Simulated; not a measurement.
Md C, 2 electrons, occupied as [He].

Method: Dirac Kohn-Sham, relativistic LDA (MacDonald-Vosko exchange, VWN5 correlation), spin-unpolarised, spherical densities, finite nucleus; Fermi nuclear charge, rms radius 5.89 fm (estimated from 0.836 A^(1/3) + 0.57 fm); computed with a radial shooting solver on a logarithmic mesh with Libxc functionals.

Energy parts (hartree):
| part | energy |
|---|---|
| total | -12001.4117 |
| kinetic | 17346.8741 |
| electron-nucleus | -29483.1411 |
| Hartree | 163.8375 |
| exchange-correlation | -28.9821 |

Orbitals (lengths in bohr, moments of r in powers of bohr):
\begin{tabular}{lrrrrr}
orbital & occ. & eigenvalue (hartree) & <r> & <r^2> & <1/r> \\ \hline
1s1/2 & 2 & -5917.015 & 0.01182 & 0.0001988 & 146.1 \\
2s1/2 & 0 & -1530.964 & 0.04688 & 0.002670 & 39.62 \\
2p1/2 & 0 & -1525.360 & 0.03697 & 0.001749 & 39.63 \\
2p3/2 & 0 & -1274.520 & 0.04752 & 0.002736 & 26.70 \\
\end{tabular}

The highest occupied level is 1s1/2 at -161010 eV. The density falls to 0.001 e/bohr^3 at r = 0.09 bohr. The electron density at the nucleus is 1.019e+07 e/bohr^3.

Timing: the run behind this took 0.02 s on one thread (processor not recorded).
